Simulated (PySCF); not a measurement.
C$_{6}$H$_{7}$, charge +1, singlet, geometry from GFN2-xTB (a state made from the parent by changing its charge). Base run: B3LYP/6-31G run with PySCF.

Here is a job for PySCF.
```python
from pyscf import gto, scf, dft

mol = gto.Mole()
mol.atom = '''
    C    -0.015159   -1.219191   -0.246201
    C     1.221763   -0.942162   -0.244749
    C     1.293384    0.577183   -0.194799
    C     0.246475    1.289809    0.182180
    C    -1.079195    0.701053    0.521246
    C    -1.318643   -0.717404   -0.143735
    H     2.131427   -1.507382   -0.288770
    H     2.260121    0.969168   -0.465594
    H     0.343441    2.359084    0.320181
    H    -1.893583    1.332840    0.161842
    H    -1.164267    0.650559    1.611819
    H    -1.812102   -0.651925   -1.118068
    H    -1.956787   -1.288070    0.534940
'''
mol.basis = '6-31g'
mol.charge = 1
mol.spin = 0
mol.verbose = 4
mol.build()

mf = dft.RKS(mol)
mf.xc = 'b3lyp'
mf.kernel()
mf.analyze()
```

Each row names what was changed in the base input (with any setting that the change needs).

| change | basis functions | E (Eh) | HOMO (eV) | HOMO-LUMO gap (eV) |
|---|---|---|---|---|
| base | 68 | -232.39773 | -11.99 | 2.96 |
| basis = ANO-RCC-VDZP; relativity = spin-free X2C | 119 | -232.61958 | -12.01 | 2.95 |
| basis = cc-pVDZ-DK; relativity = spin-free X2C; nucleus = Gaussian (with mol.nucmod = 'G') | 119 | -232.55395 | -12.04 | 2.96 |
| basis = ANO-RCC-VDZP; relativity = spin-free X2C; nucleus = Gaussian (with mol.nucmod = 'G') | 119 | -232.61956 | -12.01 | 2.95 |
| basis = ANO-RCC-VDZP; relativity = none | 119 | -232.52262 | -12.01 | 2.95 |
| basis = x2c-SVPall; relativity = spin-free X2C | 119 | -232.37039 | -12.13 | 2.94 |
| basis = x2c-SVPall; relativity = spin-free X2C; nucleus = Gaussian (with mol.nucmod = 'G') | 119 | -232.37037 | -12.13 | 2.94 |
| basis = cc-pVDZ-DK; relativity = none | 119 | -232.46069 | -12.04 | 2.96 |
| basis = x2c-SVPall; relativity = none | 119 | -232.28309 | -12.14 | 2.95 |
| basis = cc-pVDZ-DK; relativity = spin-free X2C | 119 | -232.55397 | -12.04 | 2.96 |

Total energies compare only within one method and basis.

Basis sets contracted for a relativistic Hamiltonian are a mismatch without it, so the rows without relativity aren't non-relativistic limits. No row has spin-orbit coupling; sets with core potentials leave out the core electrons.
